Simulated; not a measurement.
Harmonic frequencies (cm⁻¹) at PBE0-D4/def2-TZVP from the program: 83, 92, 147, 255, 357, 497, 589, 639, 712, 894, 1009, 1059, 1247, 1462, 2014, 2518, 2592, 3968.

Each molecule was computed in one conformer, which needn't be the lowest.

(1) Which molecule is it?
A. `B1OCO1`
B. `N[SiH2]SS`
C. `B/N=C(/F)S`
D. `B[O][AlH][OH]`

Answers

(1) D.

Wall times of runs on species here: PBE0-D4/def2-TZVP vibrational analysis (4 runs), 21 s to 2.7 min each. They ran on 2 threads of various Arm Neoverse and Intel Xeon processors. Shared hosts; development build.
